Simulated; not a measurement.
The berkelium ion Bk63+, configuration [Ar] 3d10 4s2 4p4. All-electron calculation, scalar-relativistic Kohn-Sham, LB94 model potential, spin-polarised, spherical densities, finite nucleus; open shells are filled with parallel spins first (spin-orbit coupling, left out, can overturn this in heavy ions); Fermi nuclear charge, rms radius 5.82 fm (estimated from 0.836 A^(1/3) + 0.57 fm). Program: a radial shooting solver on a logarithmic mesh with Libxc functionals.

Radial electron density D(r) = 4 pi r^2 rho(r):

```
   r/bohr * D(r) (the largest magnitude, 189, reaches the edge; | marks zero)
0.0009349 |       *
 0.001179 |         *
 0.001499 |             *
 0.001905 |                 *
 0.002403 |                     *
 0.003055 |                           *
 0.003852 |                                *
 0.004897 |                                    *
 0.006176 |                                        *
 0.007851 |                                         *
 0.009901 |                                       *
  0.01259 |                                     *
    0.016 |                                   *
  0.02018 |                                     *
  0.02565 |                                            *
  0.03235 |                                                    *
  0.04113 |                                                      *
  0.05186 |                                                *
  0.06593 |                                        *
  0.08315 |                                          *
   0.1057 |                                                *
   0.1344 |                                           *
   0.1695 |                          *
   0.2154 |              *
   0.2717 |          *
   0.3454 |     *
   0.4356 | *
   0.5537 *
   0.6983 *
```

D(r) has 3 maxima, at r = 0.00766, 0.0386, 0.110 bohr, and minima at 0.0159, 0.0714 bohr, inside which lie 1.83, 10.79 electrons.

Time and hardware: the run behind this took 0.21 s (wall time) on one thread (processor not recorded).
